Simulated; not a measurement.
TiMe3 (C₃H₉Ti) was relaxed with PBE-D4 (def2-SVP) in these states: charge +1 singlet, neutral doublet. The geometries follow in no particular order.

A:

Cartesian coordinates in Å:
```
Ti -0.165 -0.381 -0.163
C 0.867 -1.022 1.518
H 0.443 -0.607 2.458
H 1.951 -0.783 1.467
H 0.753 -2.134 1.541
C 1.014 0.302 -1.726
H 0.678 1.287 -2.114
H 0.904 -0.453 -2.544
H 2.089 0.362 -1.449
C -1.880 0.724 0.210
H -1.930 1.647 -0.407
H -1.987 0.993 1.283
H -2.737 0.065 -0.073
```

B:

```xyz
13

Ti    0.234   -0.619    0.111
C     1.320    0.259   -1.323
H     1.868    1.146   -0.940
H     0.701    0.531   -2.205
H     2.053   -0.536   -1.614
C    -1.679   -0.722   -0.470
H    -2.356   -0.196    0.237
H    -1.896   -1.820   -0.447
H    -1.817   -0.339   -1.504
C     0.362    0.455    1.796
H    -0.640    0.757    2.168
H     1.020    1.342    1.673
H     0.831   -0.259    2.520
```

Q: Judge from the bond lengths which geometry belongs to which state (an estimate).

A: A is the neutral doublet (Ti1–C10 2.074 Å, Ti1–C2 2.074 Å, Ti1–C6 2.074 Å); B is the charge +1 singlet (Ti1–C10 2.002 Å, Ti1–C2 2.002 Å, Ti1–C6 2.002 Å).

Run times: of two timed runs behind this (PBE-D4/def2-SVP relaxation; inputs of 13 atoms), the shorter needed 6 s of wall time and the longer 27 s, on 4 threads of Arm Neoverse V1. Launch command: `dft run in.yaml --threads 4 --pin off --events-out ev --progress --plain --max-ram 4787MiB`. The hosts were shared, and the program was a development build.
